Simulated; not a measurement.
The numbers below are computed, except where a source is named.
Ac+, configuration [Rn] 7s2 (the NIST ground configuration). Code: a radial shooting solver on a logarithmic mesh with Libxc functionals. Model: scalar-relativistic Kohn-Sham, PBE, spin-polarised, spherical densities, finite nucleus; Fermi nuclear charge, rms radius 5.6697 fm.

Normalised radial functions P(r) = r R(r), r in bohr:

r,7s
0.002013,0.0333
0.002362,0.0361
0.00275,0.0387
0.003227,0.0412
0.003787,0.0434
0.004444,0.0450
0.005215,0.0459
0.00612,0.0456
0.007124,0.0440
0.00836,0.0405
0.009811,0.0349
0.01151,0.0268
0.01351,0.0160
0.01586,0.0027
0.01861,-0.0129
0.02166,-0.0288
0.02542,-0.0453
0.02983,-0.0593
0.035,-0.0680
0.04108,-0.0683
0.04821,-0.0575
0.05612,-0.0360
0.06586,-0.0027
0.07728,0.0367
0.09069,0.0732
0.1064,0.0955
0.1249,0.0923
0.1454,0.0605
0.1706,0.0009
0.2002,-0.0691
0.235,-0.1230
0.2757,-0.1340
0.3236,-0.0881
0.3767,-0.0002
0.4421,0.1072
0.5188,0.1840
0.6088,0.1900
0.7144,0.1109
0.8384,-0.0317
0.9839,-0.1857
1.145,-0.2868
1.344,-0.3015
1.577,-0.2075
1.851,-0.0248
2.172,0.1986
2.549,0.4046
2.968,0.5412
3.482,0.5986
4.087,0.5656
4.796,0.4611
5.628,0.3247
6.604,0.1971
7.689,0.1053
9.023,0.0451
10.59,0.0156
12.43,0.0042

7s: eigenvalue -9.265 eV, 6 radial nodes at r = 0.0163, 0.0666, 0.171, 0.377, 0.812, 1.89 bohr, <r> = 3.94 bohr, 90 % of the charge inside 5.62 bohr.

Time and hardware: the calculation behind this took 0.36 s of wall time on one thread (processor not recorded).
